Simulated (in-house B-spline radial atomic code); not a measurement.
Settings and results of a run for the radium ion Ra²⁺ (an excited or competing configuration). Computed with a radial B-spline atomic code at the basis-set limit: Dirac-Hartree-Fock, average of configuration, Fermi nucleus of rms radius 5.7211 fm.

Command:
```bash
python run_scf.py task.json out
```
Settings (nuclear radius in fm, mass in u):
```
Z                88
configuration    [Xe] 4f13 5d10 6s2 6p6 10d1
hamiltonian      dirac
method           hf
spin_polarised   False
nucleus          fermi
rms_radius       5.7211
atomic_mass      226.02541
speed_of_light   137.035999084
```

Output (hartree, bohr):
```
 radial grid: 89 intervals, B-splines of order 8, outer radius 102 bohr

 iter        energy (Eh)    residual
    1      -25012.838215    1.38e+00
    2      -25016.140940    9.21e-02
    3      -25016.332833    3.31e-02
    4      -25016.352462    1.48e-02
    5      -25016.355915    3.30e-03
    6      -25016.356112    5.82e-04
    7      -25016.356121    2.10e-04
    8      -25016.356122    2.07e-05
    9      -25016.356122    9.49e-07
   10      -25016.356122    7.60e-08

 total energy                    -25016.35612
 kinetic                           29923.5930
 electron-nucleus                 -63820.0277
 electron-electron                  8880.0786

 first-order corrections (not in the total)
   Gaunt                            35.7517
   retardation                      -3.7835
   frequency dependence             -0.8053
   self-energy                      28.0397
   Uehling                          -6.5442
   Wichmann-Kroll                    0.3305
   recoil                            0.0353

 orbital      occ     eigenvalue          <r>       <r^2>       <1/r>       r_max    small
 1s1/2      2.000     -3847.5416    0.0145653  0.00029635     113.391    0.008786  1.15e-01
 2s1/2      2.000      -714.5279    0.0604376  0.00439596     28.4157     0.05187  2.68e-02
 2p1/2      2.000      -686.9585    0.0492826  0.00306464      28.326     0.03749  2.69e-02
 2p3/2      4.000      -573.8142     0.058932   0.0042326     21.6345     0.04588  2.32e-02
 3s1/2      2.000      -181.6468     0.157002   0.0283643     10.3949       0.146  9.17e-03
 3p1/2      2.000      -169.1915     0.148035   0.0256577     10.2905      0.1357  9.11e-03
 3p3/2      4.000      -143.1425     0.165387    0.031807      8.5366      0.1524  8.02e-03
 3d3/2      4.000      -123.2620     0.143252   0.0240879     8.41819      0.1178  7.88e-03
 3d5/2      6.000      -117.9076     0.148442   0.0257377     8.04796      0.1223  7.59e-03
 4s1/2      2.000       -47.4593     0.342544    0.132489     4.44267      0.3259  3.26e-03
 4p1/2      2.000       -41.8848     0.341976    0.133094     4.33238      0.3227  3.16e-03
 4p3/2      4.000       -35.1146     0.375646    0.160292     3.75082      0.3546  2.78e-03
 4d3/2      4.000       -26.1138      0.37471    0.161805      3.5614      0.3438  2.56e-03
 4d5/2      6.000       -24.8413      0.38522     0.17077     3.43289      0.3533  2.46e-03
 5s1/2      2.000       -11.3133     0.728269    0.592172     1.92491      0.6865  9.75e-04
 5p1/2      2.000        -9.1247     0.761863    0.651121      1.8174      0.7096  8.92e-04
 5p3/2      4.000        -7.5955     0.835523    0.782762     1.60925      0.7767  7.68e-04
 4f5/2      5.571       -13.1021     0.379502    0.169073     3.14237      0.3048  2.10e-03
 4f7/2      7.429       -12.7870     0.384763    0.173641     3.09448      0.3091  2.06e-03
 5d3/2      4.000        -4.2605     0.951199      1.0278     1.38617      0.8502  5.93e-04
 5d5/2      6.000        -4.0303     0.979423     1.08935     1.33842      0.8742  5.61e-04
 6s1/2      2.000        -2.5346      1.63538     2.98162    0.801848       1.496  2.25e-04
 6p1/2      2.000        -1.8384      1.80526       3.645    0.720531       1.631  1.87e-04
 6p3/2      4.000        -1.5669      1.99858      4.4623    0.639232       1.802  1.52e-04
 10d3/2     0.400        -0.0937      23.1645     599.852   0.0601988       25.72  4.05e-06
 10d5/2     0.600        -0.0929      23.3604      609.94   0.0595754       25.95  3.95e-06
```

Run time, properties included: 3.7 s on 1 thread of Arm Neoverse V1, with other jobs on the host.

For the Dirac Hamiltonian the kinetic term is c α·p + (β - 1)c².
